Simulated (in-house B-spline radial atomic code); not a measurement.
A run on Bi- that did not converge. Method: scalar-relativistic (X2C) Hartree-Fock, spin-polarised, averaged over the determinants with the given up and down occupations, Fermi nucleus of rms radius 5.5211 fm; computed with an all-electron radial atomic-structure program (B-spline basis).

Command:
```bash
python run_scf.py task.json out
```
Settings (nuclear radius in fm, mass in u):
```
Z                83
configuration    [Xe] 4f14 5d10 6s2 6p4
hamiltonian      x2c
method           hf
spin_polarised   True
nucleus          fermi
rms_radius       5.5211
atomic_mass      208.9804
speed_of_light   137.035999084
```

First and last ten iterations of the last attempt (damped for 15 steps, keeping 80 % of the old Fock matrix, then DIIS):
```
 iter        energy (Eh)    residual
    1      -21528.103757    9.30e-01
    2      -21528.685783    1.58e-01
    3      -21529.187723    9.49e-02
    4      -21529.344897    5.77e-02
    5      -21529.402679    3.53e-02
    6      -21529.424717    2.15e-02
    7      -21529.433326    1.44e-02
    8      -21529.436782    1.08e-02
    9      -21529.438226    8.32e-03
   10      -21529.438868    6.44e-03
  111      -21529.440094    3.93e-04
  112      -21529.440113    5.35e-04
  113      -21529.440096    4.07e-04
  114      -21529.440117    5.62e-04
  115      -21529.440187    1.14e-03
  116      -21529.440101    4.38e-04
  117      -21529.440034    2.70e-04
  118      -21529.440085    3.33e-04
  119      -21529.440082    3.19e-04
  120      -21529.440086    3.40e-04
 not converged after 120 iterations
```

The smallest residual met was 1.5e-04; the threshold is about 8e-07. No energy from this run should be used.Radii and densities under X2C are those of the two-component orbitals, without the picture-change correction, which makes inner s shells of heavy atoms about 5 % too small.

Run time: the calculation behind this lasted 7 s of wall time on one thread (processor not recorded).
